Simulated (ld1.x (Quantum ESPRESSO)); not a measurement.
**Debugging a pseudopotential input (Tc (Z = 43), ld1.x (Quantum ESPRESSO) 7.5)**

Command:

```bash
ld1.x < Tc.in > Tc.out
```

Input:

```
&input
   title='Tc', zed=43., rel=2, dft='BLYP', iswitch=3, dx=0.002,
   config='[Kr] 4d5 5s1.5 5p0.5', rel_dist='average',
   nld=5, rlderiv=2.40, eminld=-7.0, emaxld=5.0, deld=0.02
 /
 &inputp
   pseudotype=2, tm=.true., lloc=0,
   nlcc=.false.,
   file_pseudopw='Tc.UPF', file_wfcaegen='ae.wfc', file_wfcncgen='nc.wfc', file_beta='beta', file_chi='chi'
 /
3
4P  2  1   6.00   0.00  1.55  1.55  0.0
4D  3  2   5.00   0.00  2.20  2.20  0.0
4S  1  0   2.00   0.00  1.00  1.00  0.0
 &test
   configts(1)='4s2 4p6 4d5 5s1.5 5p0.5'
 /
```

Output:

```
Program LD1 v.7.5

 %%%%%%%%%%%%%%%%%%%%%%%%%%%%%%%%%%%%%%%%%%%%%%%%%%%%%%%%%%%%%%%%%%%%%%%%%%%%%%
     Error in routine do_mesh (1):
     ndmx is too small
 %%%%%%%%%%%%%%%%%%%%%%%%%%%%%%%%%%%%%%%%%%%%%%%%%%%%%%%%%%%%%%%%%%%%%%%%%%%%%%

     stopping ...
```

Question: This input was made by a single change from one that runs to its end. What was changed?

Answer: The change: mesh step dx=0.002. The program refuses the input: "do_mesh: ndmx is too small".
